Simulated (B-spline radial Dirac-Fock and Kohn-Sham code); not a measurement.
Model: ΔSCF Dirac-Fock with Breit, self-energy and vacuum polarisation, finite nucleus, configuration average. Program: a radial B-spline solver. Free neutral atoms.

**Question.** Order these X-ray lines by photon energy, lowest first.
A. Rn Lγ2
B. Th Lℓ
C. Os Lγ5
D. Lu Lℓ
E. Bi Lβ5
F. Dy Lβ2

**Answer.** D (6746.2 eV), F (7628.7 eV), B (11108.6 eV), C (11722.8 eV), E (13395.2 eV), A (17100.1 eV).

Values without a named source are computed, but for edge energies of neutral atoms, which are taken from tables.
